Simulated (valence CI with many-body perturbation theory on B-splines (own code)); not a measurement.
## Lr XXXI: input, log and results

Computed by valence CI with perturbative core correlation (CI+MBPT): five valence electrons over a frozen Dirac-Fock core [Xe] 4f14, radial functions for each j: 6 s, 6 p, 5 d, 5 f, 1 g, with the two-electron term Σ2, the three-electron term Σ3, Breit, model QED; selected single and double excitations, second order for the rest, scaled by the run's own slope (own B-spline code, finite nucleus).

Command, and the settings that its task file holds:

```sh
python run_cv.py task.json out
```

```
atom Lr  Z=103  mass_number=266  rms_radius_fm=5.9465
core [Xe] 4f14
valence 5d5
avg = 1
basis = S
breit = 1
cap = 10000
capref = 1200
cscale = 1
de = 0.0
dress = 0
eps = 2e-08
extrap = 1
h = 0.27
hh = 1
l2 = 3
lcore = 6
maxit = 60
n2 = 5
natural = 1
nlev = 20
nno = [3, 3, 3, 3, 1]
nroot = 26
nsp = [3, 3, 2, 2, 0]
pt2 = 1
qed = 1
rpa = 1
s1 = 0
s2 = 1
s3 = 1
screen = 1
tol = 2e-05
whole = 1
```

It took 96 s on 1 thread of Arm Neoverse V1 (shared host).

Log. The first blocks belong to the next ion, which gives the ionisation energy. Fields: 2J, parity (1 odd), roots, reference size, generating configurations, candidates as configurations/state functions, variational space P, stored matrix elements, Davidson steps; e2 is the range of second-order energies in hartree. The first line gives the box (bohr), its intervals, the orbitals and the steps of their self-consistent field. Window is the range of levels sought, series limit the energy at which the first omitted orbital would enter, core excitation an estimate of the first excitation out of the core, left out the lowest levels not solved, and shifts from estimates the range by which levels moved from their first estimate, all in cm⁻¹.

```
rmax 6.1 intervals 59 orbitals 40 references ['5d5', '5d4 5f', '5d4 6s', '5d4 6p', '5d3 5f2'] scf 5 t 1.8
2J=0 par=0 roots 2 ref 7 generators 4 cand 1152/2061 P 594/999 nnz 0 it 0
2J=0 par=0 roots 2 ref 7 generators 11 cand 4318/10155 P 1079/2053 nnz 0 it 5
   second order: generators 17 cand 6549/15406 e2 -0.00002 -0.00001
reference levels 446, estimated 31, window 387258 1/cm; series limit 2756029, core excitation 1066624
2J=5 par=0 roots 7 ref 24 generators 11 cand 5706/162534 P 294/3488 nnz 2.9e+06 it 5
2J=5 par=0 roots 7 ref 24 generators 16 cand 7661/218397 P 773/9991 nnz 2.1e+07 it 7
   second order: generators 31 cand 11582/368509 e2 -0.00081 -0.00032
2J=7 par=0 roots 6 ref 20 generators 9 cand 5695/176692 P 243/3487 nnz 3.1e+06 it 4
2J=7 par=0 roots 6 ref 20 generators 15 cand 7665/240848 P 649/9981 nnz 2.1e+07 it 7
   second order: generators 27 cand 11643/424062 e2 -0.00098 -0.00051
2J=3 par=0 roots 5 ref 19 generators 8 cand 5689/124650 P 337/3521 nnz 2.9e+06 it 4
2J=3 par=0 roots 5 ref 19 generators 12 cand 7610/165618 P 928/9995 nnz 2e+07 it 7
   second order: generators 26 cand 10213/238871 e2 -0.00036 -0.00024
2J=11 par=0 roots 3 ref 7 generators 7 cand 5466/145020 P 343/3493 nnz 2.9e+06 it 4
2J=11 par=0 roots 3 ref 7 generators 13 cand 6405/177675 P 883/9994 nnz 2.1e+07 it 5
   second order: generators 23 cand 10353/373193 e2 -0.00020 -0.00019
2J=9 par=0 roots 4 ref 14 generators 7 cand 5620/168993 P 284/3519 nnz 3.2e+06 it 5
2J=9 par=0 roots 4 ref 14 generators 12 cand 7566/234155 P 729/9998 nnz 2.2e+07 it 8
   second order: generators 22 cand 9373/343568 e2 -0.00044 -0.00031
2J=1 par=0 roots 3 ref 13 generators 7 cand 5468/66806 P 530/3509 nnz 2.7e+06 it 4
2J=1 par=0 roots 3 ref 13 generators 13 cand 7313/88074 P 1471/9971 nnz 1.4e+07 it 5
   second order: generators 22 cand 9566/124351 e2 -0.00008 -0.00005
2J=13 par=0 roots 1 ref 3 generators 2 cand 3010/78515 P 371/3493 nnz 3.5e+06 it 4
2J=13 par=0 roots 1 ref 3 generators 6 cand 5812/139143 P 864/7660 nnz 1.3e+07 it 5
   second order: generators 12 cand 7838/237788 e2 -0.00008 -0.00008
left out: unestimated 557273, estimated 525277, shifts from estimates -253 to 21
operators 7.7
```

The Davidson iterations converged. The settings are bad on purpose, so the numbers may not be properties of the ion.

No measured spectrum was set against this ion. As an estimate, large intervals hold to a few tenths of a per cent, small ones and those within an open d or f shell to about a per cent. Only levels of the ground parity were solved; by the run's estimate the other parity begins above the list, which can be wrong where configurations are misplaced.

```
Valence energy                            : -186.7866 hartree
Ionisation energy                         : 921.86 eV (NIST: 922 ± 4 eV (theoretical))
Reference configurations for the orbitals : 5d5, 5d4 5f, 5d4 6s, 5d4 6p, 5d3 5f2
Radial orbitals                           : 40
Box radius                                : 6.079 bohr
Largest variational space                 : 9998
Lowest levels                             : (5d3/2^4 5d5/2) J=5/2 0, (5d3/2^3 5d5/2^2) J=5/2 [a] 150740, (5d3/2^3 5d5/2^2) J=7/2 [a] 176850, (5d3/2^3 5d5/2^2) J=3/2 [a] 180140, (5d3/2^3 5d5/2^2) J=11/2 183470, (5d3/2^3 5d5/2^2) J=9/2 192710, (5d3/2^3 5d5/2^2) J=5/2 [b] 199890, (5d3/2^3 5d5/2^2) J=1/2 207380, (5d3/2^3 5d5/2^2) J=7/2 [b] 209390, (5d3/2^3 5d5/2^2) J=3/2 [b] 246990, (5d3/2^2 5d5/2^3) J=5/2 [a] 325660, (5d3/2^2 5d5/2^3) J=7/2 [a] 345260, (5d3/2^2 5d5/2^3) J=11/2 349690, (5d3/2^2 5d5/2^3) J=9/2 [a] 352420 cm⁻¹
```

Levels are named by their leading jj configuration (3d3/2^4 stands for four electrons in 3d with j = 3/2), which in mixed levels can hold well under half, so a name can repeat and another be missing. Letters in brackets count levels of one name in rising energy.
